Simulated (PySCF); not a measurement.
HN2 (SMILES N#[NH+]), charge +1, singlet, geometry from GFN2-xTB.

The PySCF input:
```python
from pyscf import gto, scf, dft

mol = gto.Mole()
mol.atom = '''
    N    -0.000000   -0.000000   -0.435395
    N     0.000000    0.000000    0.644830
    H    -0.000000   -0.000000   -1.466046
'''
mol.basis = 'aug-cc-pvdz'
mol.charge = 1
mol.spin = 0
mol.verbose = 4
mol.max_memory = 1800
mol.build()

mf = dft.RKS(mol)
mf.xc = 'camb3lyp'
mf = mf.density_fit(auxbasis='def2-universal-jkfit')
mf.kernel()
```

**Question.** Estimate the nuclear repulsion energy that PySCF with DF-CAMB3LYP/aug-cc-pVDZ returns for this input.

**Answer.** 29.3529 Eh

**Question.** Estimate the number of basis functions that DF-CAMB3LYP/aug-cc-pVDZ returns for this input.

**Answer.** 55

**Question.** Estimate the HOMO-LUMO gap that DF-CAMB3LYP/aug-cc-pVDZ returns for this input.

**Answer.** 15.15 eV

**Question.** Estimate the total energy that DF-CAMB3LYP/aug-cc-pVDZ returns for this input.

**Answer.** -109.686460 Ha

**Question.** Predict the Mulliken (on the basis functions themselves) charges in atom order from DF-CAMB3LYP/aug-cc-pVDZ.

**Answer.** N1 0.61, N2 0.07, H3 0.32
